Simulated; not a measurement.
`CC(F)Br` → `F[CH]Br`• + `[CH3]`•  (homolysis of the C–C bond)

Gas-phase electronic energies from the program, PBE0-D4/def2-TZVP geometries. CCSD(T)/CBS adds triple-zeta CCSD(T) − MP2 to the extrapolated MP2 energy (def2 sets, frozen cores). This one scheme is used for every species. Functionals use def2-TZVPP. B3LYP here is the variant with VWN-RPA as its local correlation; programs differ in this. Open shells (•) are unrestricted, without spin–orbit coupling. For Br outer-core shells are correlated without core-valence functions, which leaves a few kJ/mol of doubt a bond. Scalar relativity is left out up to krypton.

`CC(F)Br`:

Cartesian coordinates in Å:
```
C -0.677 0.455 0.046
C 0.541 -0.413 0.123
F 1.561 0.253 0.729
Br 1.131 -0.955 -1.660
H -1.498 -0.086 -0.423
H -0.972 0.741 1.059
H -0.466 1.355 -0.532
H 0.381 -1.349 0.657
```

`F[CH]Br`•:

Z-matrix (Å, degrees):
```
C
F 1 1.322
Br 1 1.863 2 115.3
H 1 1.086 2 114.5 3 139.4
```

`[CH3]`•:

```xyz
4

C     0.000    0.000    0.000
H     0.112    0.406   -0.995
H     0.756    0.188    0.748
H    -0.868   -0.594    0.247
```

(1) What is ΔE at CCSD(T)/CBS? (Best estimate.)

(2) What do these levels give: PBE-D4, BLYP-D4, B3LYP-D4, BHLYP-D4, ωB97X-V, B3LYP, MP2/def2-SVP, CCSD/def2-SVP, CCSD(T)/def2-SVP, HF/def2-TZVPP, MP2/def2-QZVPP, HF/CBS(def2)? (An estimate is asked.)

(3) What do rigid-rotor, harmonic-oscillator terms from PBE0-D4/def2-TZVP frequencies (298.15 K, 1 bar) make of the CCSD(T)/CBS value? (Best estimate.)

Largest T1 diagnostic among the species: 0.014.

Answers

(1) The program gave: +418.5 kJ/mol.

(2) The program gave: PBE-D4 403.1, BLYP-D4 384.5, B3LYP-D4 391.4, BHLYP-D4 386.9, ωB97X-V 414.4, B3LYP 381.1, MP2/def2-SVP 423.2, CCSD/def2-SVP 399.0, CCSD(T)/def2-SVP 406.3, HF/def2-TZVPP 289.2, MP2/def2-QZVPP 434.2, HF/CBS(def2) 287.9 kJ/mol.

(3) Computed: ΔZPE = -30.7 kJ/mol, ΔH = +395.0 kJ/mol, ΔS = 170 J/(mol·K), ΔG = +344.2 kJ/mol. Open shells count their whole term as degenerate.

At CCSD(T), def2-SVP lies −12.2 kJ/mol from the extrapolated value and def2-TZVPP −10.3 kJ/mol: correlation converges slowly with the basis, and small sets miss more of it in the bonded molecule than in its fragments. In def2-TZVPP, CCSD(T) changes the Hartree–Fock value by +119.0 kJ/mol (the triples alone add +9.8 kJ/mol) and MP2 changes it by +139.5 kJ/mol; breaking electron pairs costs correlation energy, which Hartree–Fock lacks. From BLYP to BHLYP (50 % exact exchange), in def2-TZVPP and without D4, ΔE moves by +9.1 kJ/mol.

Wall-clock times of runs on species here (4 to 8 atoms): BLYP-D4/def2-TZVPP single point (3 runs), 0.4 to 2.7 s each; PBE0-D4/def2-TZVPP single point (3 runs), 0.35 to 3.4 s each; B3LYP-D4/def2-TZVPP single point (3 runs), 0.45 to 5.5 s each; CCSD(T)/def2-QZVPP single point, 8.5 s; MP2/def2-QZVPP single point (2 runs), 8.5 to 25 s each; PBE0-D4/def2-TZVP vibrational analysis (3 runs), 3.1 s to 2.1 min each. They ran on 2 threads (processor not recorded). The program was a development build.
